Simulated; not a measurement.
Computed with an electronic-structure code on PBE0-D4/def2-TZVP structures; ΔE is electronic, products minus reactants. CCSD(T)/CBS is the MP2 limit (def2-TZVPP, def2-QZVPP) plus CCSD(T) − MP2 in def2-TZVPP, frozen cores. DFT in def2-TZVPP. B3LYP here is the variant with VWN-RPA as its local correlation; programs differ in this. Scalar relativity is left out up to krypton.

Reaction (ligand exchange at a Zn–C bond): `B[CH]([SiH3])[ZnH]` + dimethylamine → `C[N](C)[ZnH]` + `BC[SiH3]`

```
             level  ΔE (kJ/mol)  difference from CCSD(T)/CBS
            PBE-D4         19.9                         -2.8
         r2SCAN-D4         18.7                         -4.0
           PBE0-D4         24.8                          2.1
          B3LYP-D4         16.1                         -6.6
               PBE         19.1                         -3.6
              PBE0         24.0                          1.3
             B3LYP         14.7                         -8.0
    MP2/def2-TZVPP         21.8                         -0.9
SCS-MP2/def2-TZVPP         20.1                         -2.6
   CCSD/def2-TZVPP         22.0                         -0.7
CCSD(T)/def2-TZVPP         23.1                          0.4
    MP2/def2-QZVPP         21.1                         -1.6
SCS-MP2/def2-QZVPP         19.5                         -3.2
      HF/CBS(def2)         18.7                         -4.0
     MP2/CBS(def2)         21.4                         -1.3
    CCSD/CBS(def2)         21.6                         -1.1
       CCSD(T)/CBS         22.7                            0
```

Largest T1 diagnostic among the species: 0.015.

From PBE to PBE0 (25 % exact exchange), in def2-TZVPP and without D4, ΔE moves by +5.0 kJ/mol.

CCSD(T)/CBS has its own doubt, a few kJ/mol, so smaller differences from it don't rank the levels.

Wall-clock times of runs on species here (10 to 11 atoms): PBE-D4/def2-TZVPP single point (4 runs), 1.8 to 2.7 s each; B3LYP-D4/def2-TZVPP single point (4 runs), 2.3 to 5.5 s each; PBE0-D4/def2-TZVP relaxation (4 runs), 12 to 39 s each; PBE0-D4/def2-TZVP vibrational analysis (3 runs), 67 s to 2 min each. They ran on 2 to 4 threads of Arm Neoverse V1 or Arm Neoverse V2 (where recorded). Some hosts were shared with other jobs. The program was a development build.
